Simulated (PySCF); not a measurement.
Calculated properties of `P[Si@@H](C)[SiH3]`

Compound: CH₉PSi₂.
Numbering: `[CH3:1][Si@@H:2]([SiH3:3])[PH2:4]` (hydrogens: H5, H6, H7 on C1; H8 on Si2; H9, H10, H11 on Si3; H12, H13 on P4)

Cartesian coordinates in Å at the GFN2-xTB level; atoms count from 1:
```xyz
13
CH9PSi2 angstrom
C     -0.7603    1.2916    0.8912
Si    -0.0997    0.2699   -0.5872
Si     1.9936   -0.6565   -0.1658
P     -1.5640   -1.3625   -1.1258
H     -0.8337    0.6837    1.7902
H     -0.1079    2.1311    1.1131
H     -1.7511    1.6898    0.6852
H     -0.1410    1.1604   -1.7641
H      2.5066   -1.4253   -1.3000
H      1.9882   -1.5584    0.9911
H      2.9764    0.3892    0.1260
H     -1.5186   -1.9688    0.1151
H     -2.6928   -0.6437   -0.7867
```

Structural features include: Si–H bond and C–Si bond.

GFN2-xTB geometry:

```
Point group of the GFN2-xTB geometry                  : C1
Rotational constants A, B, C of the GFN2-xTB geometry : 3.619, 1.977, 1.414 GHz
```

PBE0/def2-SVPD ground state and vertical TDDFT (core frozen in the response) (PySCF):

```
Dipole moment                                                     : 1.43 D
HOMO energy                                                       : -7.27 eV
LUMO energy                                                       : -0.07 eV
HOMO–LUMO gap                                                     : 7.20 eV
Lowest singlet excitation                                         : 5.97 eV (208 nm, f = 0.026)
Strongest line among the 6 lowest singlet transitions             : S2 at 6.13 eV (202 nm, f = 0.037)
Lowest triplet excitation (Tamm–Dancoff)                          : 5.41 eV
Static isotropic polarisability                                   : 99.2 au
Electronic spatial extent ⟨r²⟩ about the centre of nuclear charge : 896 bohr²
```

PBE0/pcSseg-1 ground state and GIAO shieldings, non-relativistic (PySCF):

```
Lowest Hirshfeld atomic charge                              : -0.21 e on C1
Highest Hirshfeld atomic charge                             : +0.23 e on Si2
13C chemical shifts (computed TMS as zero) by class         : 2.1 (C1) ppm
1H chemical shifts (computed TMS as zero) by class          : 4.40 (H8), 3.44 (H9/H10/H11), 1.07 (H12/H13), 0.41 (H5/H6/H7) ppm
Isotropic shieldings of nuclei other than C and H, by class : 403 (Si2), 463 (Si3), 596 (P4) ppm
Mayer bond orders between heavy atoms                       : C1–Si2 0.93, Si2–Si3 0.90, Si2–P4 1.00
```

Monoisotopic mass from the formula: 107.9980 u.

The principal polarisabilities are 83.4, 99.7 and 114.3 au; their mean is the isotropic value. No computed singlet falls in the visible range (750 to 380 nm, 1.65 to 3.26 eV); S1 lies 2.71 eV above its blue end. With B = h/(8π²I), that is 505.379 GHz u Å² over I, the principal moments of inertia are 139.7, 255.6 and 357.5 u Å² (most abundant isotopes). The 6 singlets span 5.97 to 7.12 eV, and their oscillator strengths add up to 0.18. A dipole of 1.43 D is allowed in C1, and pure rotational transitions are dipole-allowed. S1 lies 1.23 eV below the HOMO–LUMO gap; its leading configuration is HOMO→LUMO, weight 0.85. The largest Löwdin shares of the HOMO are 0.63 on P4, 0.12 on Si2, 0.07 on C1 and 0.07 on H12.

Isolated species at its GFN2-xTB geometry (one conformer only). NMR classes are plain means over equivalent atoms (diastereotopic ones count apart unless rotation or inversion swaps them), as if these changed places fast; in this geometry the members of some classes differ.

Wall time of the runs with 13 atoms in the input: PBE0/pcSseg-1 NMR shielding, 11 s; TDDFT PBE0/def2-SVPD, 14 s. They ran on one thread of Arm Neoverse V1. The times give a sense of scale, and aren't a controlled comparison. The hosts were shared, so the times are rough.
